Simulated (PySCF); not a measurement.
CH$_{6}$SSn (SMILES C[S][SnH3]), singlet, at a GFN2-xTB geometry (such geometries of metal compounds can be far from the true shape) (all electrons, no relativity).

Input for PySCF:
```python
from pyscf import gto, scf, mcscf
import numpy

mol = gto.M(
    atom='''
Sn    0.79773589    0.02719807    0.18916062
S    -1.32729131   -0.49149413   -0.78909694
C    -2.43091280    0.60321321    0.15291360
H     1.95472119   -0.90107364   -0.56520449
H     1.16508736    1.65747594    0.00899683
H     0.79727733   -0.28893287    1.84000072
H    -2.39920844    0.35241087    1.20784028
H    -3.42677562    0.42412319   -0.23751196
H    -2.15575862    1.64071960   -0.00408307
''',
    basis='sto-3g',
    verbose=4,
)

mf = scf.RHF(mol)
mf.kernel()
mc = mcscf.CASSCF(mf, 4, 6)
mc.kernel()
occ = numpy.linalg.eigvalsh(mc.fcisolver.make_rdm1(mc.ci, mc.ncas, mc.nelecas))[::-1]
ss = mc.fcisolver.spin_square(mc.ci, mc.ncas, mc.nelecas)[0]
print('natural occupations', occ.round(4), ' <S^2>', round(ss, 4))
```

Task: Give the SCF-reference HOMO-LUMO gap at the level CASSCF(6,4)/STO-3G run with PySCF.

Result: 16.08 eV

Task: What is the computed total energy (CASSCF(6,4)/STO-3G)?

Result: -6397.419010 Ha

Task: Predict the SCF-reference Mulliken (on the basis functions themselves) charges in atom order from CASSCF(6,4)/STO-3G.

Result: Sn1 0.70, S2 -0.07, C3 -0.27, H4 -0.18, H5 -0.18, H6 -0.18, H7 0.06, H8 0.07, H9 0.06

Task: Estimate the number of basis functions that CASSCF(6,4)/STO-3G returns for this input.

Result: 47

Task: What is the computed nuclear repulsion energy (CASSCF(6,4)/STO-3G)?

Result: 354.2056 Eh
